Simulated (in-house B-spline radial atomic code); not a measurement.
Spin-orbit splittings of orbital energies (j = l + 1/2 less j = l - 1/2) and ratios of mean radii (lower j over upper j) along the 17-electron series, configuration [Ne] 3s2 3p5. Computed with an all-electron radial atomic-structure program (B-spline basis): Dirac-Hartree-Fock, average of the configuration, finite nuclei.

For ions that NIST doesn't list, the configuration is carried over from the isoelectronic series.

```csv
ion,Z,splitting of 3p (eV),radius ratio of 3p,splitting of 2p (eV),radius ratio of 2p
Cf81+,98,1440.24,0.87788,5365.14,0.79127
Es82+,99,1519.23,0.87459,5652.79,0.78592
Fm83+,100,1602.16,0.87122,5954.65,0.78045
Md84+,101,1689.27,0.86776,6271.6,0.77486
No85+,102,1780.78,0.86422,6604.37,0.76915
Lr86+,103,1876.85,0.86059,6953.68,0.76332
Rf87+,104,1977.84,0.85687,7320.7,0.75736
Db88+,105,2083.96,0.85305,7706.28,0.75126
Sg89+,106,2195.5,0.84914,8111.47,0.74502
Bh90+,107,2312.76,0.84512,8537.39,0.73864
Hs91+,108,2436.09,0.841,8985.33,0.73211
Mt92+,109,2565.65,0.83677,9456.02,0.72544
Ds93+,110,2702,0.83244,9951.4,0.71861
Rg94+,111,2845.59,0.82797,10473.2,0.71161
```

(1) With what power of Z does the column «splitting of 3p (eV)» change over this range?

Results:

(1) A fit of the logarithm of its size against log Z from Z = 98 to 111 has slope 5.46. An unscreened hydrogenic electron would give 4 at low Z; screening makes the apparent power larger near the neutral end, and relativity raises it again at high Z.

Time and hardware: 14 timed runs behind this took 0.33 to 0.67 s of wall time each (median 0.46 s), on one thread (processor not recorded).
